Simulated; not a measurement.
Kinetic energies: the exact non-interacting value of the Kohn-Sham orbitals and orbital-free approximations, in hartree. Species: N [He] 2s2 2p3; Tc2+ [Kr] 4d5; K [Ar] 4s1. All-electron calculation, non-relativistic Kohn-Sham, exchange-only LDA, spin-polarised, spherical densities, point nucleus. Program: a radial shooting solver on a logarithmic mesh with Libxc functionals. Every spin shell is full or empty, so the densities are truly spherical. Functionals are evaluated on that one density, not self-consistently.

functional            N     Tc2+        K
exact           53.7093  4197.63  596.711
Thomas-Fermi     48.764   3965.3   554.93
TF + vW          92.193   5798.5   897.54
TF + vW/5        57.450   4331.9   623.45
LC94             53.747   4200.6   597.35
APBEK            53.791   4203.2   598.06
Perdew 92        53.599   4169.4   593.07
Thakkar          53.794   4176.0   595.70
Pearson          51.988   4157.1   588.25
PG1              74.032   4870.0   733.02
DePristo-Kress   53.297   4194.7   596.93

Run times: 3 timed runs behind this took 0.06 to 0.13 s of wall time each, on one thread (processor not recorded).
